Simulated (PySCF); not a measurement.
C4H16Al2N2, singlet, geometry from GFN2-xTB (such geometries of metal compounds can be far from the true shape); PBE/STO-3G run with PySCF.

PySCF was given this input:
```python
from pyscf import gto, scf, dft

mol = gto.Mole()
mol.atom = '''
    Al    1.235544    0.024870   -0.443319
    Al   -1.227737   -0.129151    0.446881
    N    -0.111168    1.484782   -0.050720
    C    -1.264660    2.304348    0.328792
    C     0.909506    2.439134   -0.490828
    H    -1.010079    2.990488    1.143631
    H    -1.625470    2.893580   -0.521080
    H    -2.089199    1.663893    0.670655
    H     0.559846    3.022882   -1.349046
    H     1.174340    3.131776    0.315255
    H     1.821860    1.906736   -0.792627
    H     2.416124    0.134186    0.569885
    H     1.497488   -0.031744   -1.980554
    N     0.111296   -1.486479    0.050778
    C     0.581113   -2.221292    1.216139
    C    -0.238076   -2.360366   -1.059630
    H    -0.188513   -2.903212    1.594619
    H     1.481787   -2.801004    0.985260
    H     0.822565   -1.496441    1.999505
    H     0.626330   -2.944324   -1.394869
    H    -1.043668   -3.050574   -0.785371
    H    -0.580671   -1.734340   -1.889143
    H    -1.486153   -0.119648    1.985725
    H    -2.406281   -0.265657   -0.565394
'''
mol.basis = 'sto-3g'
mol.charge = 0
mol.spin = 0
mol.verbose = 4
mol.build()

mf = dft.RKS(mol)
mf.xc = 'pbe'
mf.conv_tol = 1e-12
mf.kernel()
```

Output, abridged:

```
PySCF version 2.14.0

[INPUT] verbose = 4
[INPUT] num. atoms = 24
[INPUT] num. electrons = 80
[INPUT] charge = 0
[INPUT] spin (= nelec alpha-beta = 2S) = 0
[INPUT] symmetry False subgroup None
[INPUT] Mole.unit = angstrom
[INPUT] Symbol           X                Y                Z      unit          X                Y                Z       unit  Magmom
[INPUT]  1 Al     1.235544000000   0.024870000000  -0.443319000000 AA    2.334839774850   0.046997488718  -0.837751495816 Bohr   0.0
[INPUT]  2 Al    -1.227737000000  -0.129151000000   0.446881000000 AA   -2.320086682995  -0.244060018714   0.844482700272 Bohr   0.0
[INPUT]  3 N     -0.111168000000   1.484782000000  -0.050720000000 AA   -0.210077073816   2.805831334684  -0.095846909038 Bohr   0.0
[INPUT]  4 C     -1.264660000000   2.304348000000   0.328792000000 AA   -2.389861040692   4.354586615689   0.621326831948 Bohr   0.0
[INPUT]  5 C      0.909506000000   2.439134000000  -0.490828000000 AA    1.718717248649   4.609295241115  -0.927530494268 Bohr   0.0
[INPUT]  6 H     -1.010079000000   2.990488000000   1.143631000000 AA   -1.908772674175   5.651203298798   2.161149377562 Bohr   0.0
[INPUT]  7 H     -1.625470000000   2.893580000000  -0.521080000000 AA   -3.071693123697   5.468073719519  -0.984698488988 Bohr   0.0
[INPUT]  8 H     -2.089199000000   1.663893000000   0.670655000000 AA   -3.948013929715   3.144302070581   1.267354274070 Bohr   0.0
[INPUT]  9 H      0.559846000000   3.022882000000  -1.349046000000 AA    1.057955611933   5.712419086877  -2.549327469440 Bohr   0.0
[INPUT] 10 H      1.174340000000   3.131776000000   0.315255000000 AA    2.219180977122   5.918198923486   0.595745609400 Bohr   0.0
[INPUT] 11 H      1.821860000000   1.906736000000  -0.792627000000 AA    3.442816437300   3.603208831849  -1.497847948936 Bohr   0.0
[INPUT] 12 H      2.416124000000   0.134186000000   0.569885000000 AA    4.565812642989   0.253574789751   1.076926572498 Bohr   0.0
[INPUT] 13 H      1.497488000000  -0.031744000000  -1.980554000000 AA    2.829842194823  -0.059987466098  -3.742704634912 Bohr   0.0
[INPUT] 14 N      0.111296000000  -1.486479000000   0.050778000000 AA    0.210318958760  -2.809038199917   0.095956513153 Bohr   0.0
[INPUT] 15 C      0.581113000000  -2.221292000000   1.216139000000 AA    1.098144417424  -4.197633522687   2.298169639402 Bohr   0.0
[INPUT] 16 C     -0.238076000000  -2.360366000000  -1.059630000000 AA   -0.449898436832  -4.460445293735  -2.002410493373 Bohr   0.0
[INPUT] 17 H     -0.188513000000  -2.903212000000   1.594619000000 AA   -0.356237940920  -5.486275561551   3.013393183028 Bohr   0.0
[INPUT] 18 H      1.481787000000  -2.801004000000   0.985260000000 AA    2.800171604941  -5.293130433811   1.861871561489 Bohr   0.0
[INPUT] 19 H      0.822565000000  -1.496441000000   1.999505000000 AA    1.554422569653  -2.827863651570   3.778516834698 Bohr   0.0
[INPUT] 20 H      0.626330000000  -2.944324000000  -1.394869000000 AA    1.183592163599  -5.563965981984  -2.635920389646 Bohr   0.0
[INPUT] 21 H     -1.043668000000  -3.050574000000  -0.785371000000 AA   -1.972246684973  -5.764749382719  -1.484136096176 Bohr   0.0
[INPUT] 22 H     -0.580671000000  -1.734340000000  -1.889143000000 AA   -1.097309158477  -3.277427606878  -3.569962880139 Bohr   0.0
[INPUT] 23 H     -1.486153000000  -0.119648000000   1.985725000000 AA   -2.808422149201  -0.226101951352   3.752476408702 Bohr   0.0
[INPUT] 24 H     -2.406281000000  -0.265657000000  -0.565394000000 AA   -4.547212068745  -0.502018973074  -1.068439812472 Bohr   0.0

nuclear repulsion = 582.09861123922
number of shells = 44
number of NR pGTOs = 192
number of NR cGTOs = 64
basis = sto-3g
ecp = {}

******** <class 'pyscf.dft.rks.RKS'> ********
method = RKS
initial guess = minao
damping factor = 0
level_shift factor = 0
DIIS = <class 'pyscf.scf.diis.CDIIS'>
diis_start_cycle = 1
diis_space = 8
diis_damp = 0
SCF conv_tol = 1e-12
SCF conv_tol_grad = None
SCF max_cycles = 50
direct_scf = True
direct_scf_tol = 1e-13
XC library pyscf.dft.libxc version 7.1.2
    S. Lehtola, C. Steigemann, M. J. T. Oliveira, and M. A. L. Marques,  SoftwareX 7, 1–5 (2018)
XC functionals = pbe
    J. P. Perdew, K. Burke, and M. Ernzerhof,  Phys. Rev. Lett. 77, 3865 (1996)
    J. P. Perdew, K. Burke, and M. Ernzerhof,  Phys. Rev. Lett. 78, 1396 (1997)
    J. P. Perdew, K. Burke, and M. Ernzerhof,  Phys. Rev. Lett. 77, 3865 (1996)
    J. P. Perdew, K. Burke, and M. Ernzerhof,  Phys. Rev. Lett. 78, 1396 (1997)
radial grids:
    Treutler-Ahlrichs [JCP 102, 346 (1995); DOI:10.1063/1.469408] (M4) radial grids

becke partition: Becke, JCP 88, 2547 (1988); DOI:10.1063/1.454033
pruning grids: <function nwchem_prune>
grids dens level: 3
symmetrized grids: False
atomic radii adjust function: <function treutler_atomic_radii_adjust>
small_rho_cutoff = 0
Set gradient conv threshold to 1e-06
Initial guess from minao.
tot grids = 279568
init E= -746.909731164431
  HOMO = -0.292686281652093  LUMO = -0.00434808500857425  gap/eV = 7.84608
cycle= 1 E= -746.491328676679  delta_E= 0.418  |g|= 0.61  |ddm|=  5.7
  HOMO = 0.0792306041560115  LUMO = 0.211634201978768  gap/eV = 3.60289
cycle= 2 E= -746.397770559274  delta_E= 0.0936  |g|= 0.857  |ddm|= 1.99
  HOMO = -0.0536543684933034  LUMO = 0.173342442547802  gap/eV = 6.17690
cycle= 3 E= -746.60714064941  delta_E= -0.209  |g|= 0.0872  |ddm|= 1.18
  HOMO = -0.0445161227718169  LUMO = 0.181824842917888  gap/eV = 6.15905
cycle= 4 E= -746.609718234273  delta_E= -0.00258  |g|= 0.0195  |ddm|= 0.17
  HOMO = -0.0445310121800189  LUMO = 0.179494279054981  gap/eV = 6.09604
cycle= 5 E= -746.609838710523  delta_E= -0.00012  |g|= 0.00512  |ddm|= 0.0323
  HOMO = -0.0455842500888709  LUMO = 0.1792036074032  gap/eV = 6.11679
cycle= 6 E= -746.609846522342  delta_E= -7.81e-06  |g|= 0.00178  |ddm|= 0.0093
  HOMO = -0.0453621870131384  LUMO = 0.179353544162691  gap/eV = 6.11483
cycle= 7 E= -746.609847496742  delta_E= -9.74e-07  |g|= 0.000275  |ddm|= 0.00277
  HOMO = -0.0453651493138827  LUMO = 0.179369299645368  gap/eV = 6.11534
cycle= 8 E= -746.609847518934  delta_E= -2.22e-08  |g|= 7.21e-05  |ddm|= 0.000439
  HOMO = -0.0453703233958175  LUMO = 0.179362244577572  gap/eV = 6.11528
cycle= 9 E= -746.60984752063  delta_E= -1.7e-09  |g|= 4.9e-06  |ddm|= 0.000106
  HOMO = -0.0453703926884196  LUMO = 0.179362081119827  gap/eV = 6.11528
cycle= 10 E= -746.609847520634  delta_E= -3.87e-12  |g|= 2.54e-06  |ddm|= 1.06e-05
  HOMO = -0.0453705694240965  LUMO = 0.179362065942769  gap/eV = 6.11529
cycle= 11 E= -746.609847520637  delta_E= -3.18e-12  |g|= 5.69e-07  |ddm|= 3.99e-06
  HOMO = -0.0453705474461386  LUMO = 0.179362070404927  gap/eV = 6.11529
cycle= 12 E= -746.609847520635  delta_E= 2.73e-12  |g|= 1.85e-08  |ddm|= 8.88e-07
  HOMO = -0.0453705453401697  LUMO = 0.179362071353683  gap/eV = 6.11529
cycle= 13 E= -746.609847520637  delta_E= -2.27e-12  |g|= 8.69e-09  |ddm|= 4.94e-08
  HOMO = -0.0453705448275031  LUMO = 0.179362071956599  gap/eV = 6.11529
cycle= 14 E= -746.609847520638  delta_E= -9.09e-13  |g|= 1.59e-09  |ddm|= 1.41e-08
  HOMO = -0.0453705444289818  LUMO = 0.179362072025333  gap/eV = 6.11529
Extra cycle  E= -746.609847520641  delta_E= -2.96e-12  |g|= 1.25e-09  |ddm|= 6.21e-09
converged SCF energy = -746.609847520641
```
